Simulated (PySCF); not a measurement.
PySCF input:

```python
from pyscf import gto, scf, dft

mol = gto.M(
    atom='''
    Ge    0.45031041    0.44393230   -0.32386016
    O    -0.85024685    1.29591660   -0.93438139
    Cl   -0.44752695   -1.44548037    1.04932800
    ''',
    basis='def2-tzvpd',
    charge=-1,
    spin=0,
    verbose=4,
)

mf = dft.RKS(mol, xc='pw6b95').density_fit(auxbasis='def2-universal-jkfit')
mf.grids.level = 3
mf.conv_tol = 1e-9
mf.max_cycle = 100
mf.max_memory = 1500
mf.kernel()
if not mf.converged:
    mf = mf.newton()
    mf.kernel(mf.make_rdm1())
mf.analyze()
```

What final total energy does it print?

-2614.03047 Eh (PW6B95/def2-TZVPD).
